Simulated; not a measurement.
Ligand exchange: GaH2F + HI → GaH2I + HF

Species: GaH2F `[F][GaH2]`, singlet; HI (hydrogen iodide), singlet; GaH2I `[GaH2][I]`, singlet; HF (hydrogen fluoride), singlet. The partners trade F for I: Ga–F and H–I bonds give way to Ga–I and H–F.

Shapes, held fixed at every level: PBE0-D4/def2-TZVP. Programs: an electronic-structure code. The zero-point and thermal change to 298 K, harmonic and unscaled (PBE0-D4/def2-TZVP), is +8.6 kJ/mol.

```tsv
level	kind	ΔH(298 K) (kJ/mol)	less CCSD(T)/def2-TZVPP	core time (sum over the molecules)
HF/def2-TZVPP	Hartree–Fock	-32.1	-0.5	–
B3LYP-D4/def2-TZVPP	global hybrid	-28.6	+3.0	10 s
r2SCAN0-D4/def2-TZVPP	global hybrid	-38.1	-6.5	11 s
wB97M-V/def2-TZVPP	range-separated hybrid	-29.5	+2.1	22 s
CCSD(T)/def2-SVP	coupled cluster or CI	-17.5	+14.1	9.3 s
CCSD/def2-TZVPP	coupled cluster or CI	-31.0	+0.6	–
CCSD(T)/def2-TZVPP	coupled cluster or CI	-31.6	0.0	36 s
```

The highest level, CCSD(T)/def2-TZVPP, gives ΔH(298 K) = -31.6 kJ/mol; the levels span -38.1 to -17.5. The column of differences is taken from that level and isn't an error. No measured value is set beside it here. For atoms past krypton def2 sets carry core potentials with scalar relativity. Relativity is left out for Ga unless named. Correlated rows may include outer-core shells of Ga, I, which these sets cover unevenly. Core time is wall time times threads, on shared x86 and Arm servers, and rough.

Timing: 24 timed runs behind this (inputs of 2 to 4 atoms) needed 0.15 to 29 s of wall time each (median 1.9 s), on 2 threads (processor not recorded). Of these: CCSD(T)/def2-SVP single point (4 runs), 0.15 to 2.3 s each; PBE0-D4/def2-TZVP vibrational analysis (4 runs), 1.2 to 29 s each. Each time covers all that its run computed. The program was a development build.
